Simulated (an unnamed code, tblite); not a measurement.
Forces on W(C2H4)(CO)5 (C₇H₄O₅W) at its r2SCAN-D4/def2-SVP geometry. The state is a singlet with charge 0.

In the def2 sets W takes a core potential; there is no spin–orbit coupling. The xTB rows come from tblite. Single mean-field runs in def2-TZVP are fitted with def2-universal-jkfit.

GFN2-xTB (tblite), largest force 1.31 eV/Å:

```xyz
17
positions Å, forces eV/Å
W     0.044   -0.074    0.532    0.072   -0.122    0.874
C    -0.817    0.076   -1.753    0.758    0.161    0.167
C     0.525    0.420   -1.816   -0.725   -0.218    0.237
H    -1.147   -0.929   -2.034    0.123    0.305   -0.040
H    -1.589    0.851   -1.750    0.246   -0.189   -0.119
H     0.827    1.470   -1.862   -0.134   -0.286   -0.100
H     1.270   -0.310   -2.145   -0.258    0.208   -0.022
C     0.207   -0.350    2.524    0.032   -0.054    0.390
O     0.300   -0.509    3.663   -0.093    0.158   -1.137
C    -0.456    1.910    0.800   -0.066    0.272    0.083
O    -0.735    3.018    0.948    0.318   -1.262   -0.159
C     0.535   -2.044    0.170    0.073   -0.283   -0.005
O     0.810   -3.145   -0.034   -0.312    1.250    0.241
C     2.051    0.426    0.553    0.092    0.049   -0.161
O     3.168    0.700    0.590   -1.193   -0.300    0.006
C    -1.945   -0.605    0.737   -0.118   -0.006   -0.151
O    -3.047   -0.904    0.876    1.185    0.314   -0.104
```

HF/def2-TZVP (unnamed code), largest force 5.31 eV/Å:

```
W -0.006 0.011 -0.079
C 0.388 0.177 -0.507
C -0.468 -0.042 -0.466
H 0.238 0.736 0.166
H 0.560 -0.558 -0.041
H -0.225 -0.758 -0.003
H -0.547 0.535 0.202
C 0.397 -0.672 4.841
O -0.343 0.580 -4.178
C -1.291 5.116 0.628
O 1.119 -4.439 -0.577
C 1.262 -5.065 -0.995
O -1.099 4.404 0.832
C 4.903 1.192 0.231
O -4.314 -1.054 -0.170
C -4.828 -1.320 0.681
O 4.253 1.158 -0.565
```

PBE-D4/def2-TZVP (unnamed code), largest force 0.64 eV/Å:

```
W 0.002 -0.002 0.015
C -0.186 -0.050 0.021
C 0.187 0.046 0.004
H 0.033 0.127 0.021
H 0.090 -0.098 -0.016
H -0.032 -0.129 -0.009
H -0.089 0.097 0.026
C -0.045 0.075 -0.541
O 0.037 -0.062 0.446
C 0.156 -0.615 -0.067
O -0.114 0.452 0.065
C -0.150 0.607 0.127
O 0.112 -0.449 -0.079
C -0.608 -0.150 -0.019
O 0.443 0.108 0.020
C 0.600 0.162 -0.074
O -0.436 -0.119 0.060
```

Timing (inputs of 17 atoms), wall time on AMD EPYC 7R13: PBE-D4/def2-TZVP single point in the unnamed code, 5.5 s on one NVIDIA H100 GPU, with 2 threads. The times give a sense of scale. The hosts and some GPUs were shared, so the times are rough. The unnamed code was a development build.
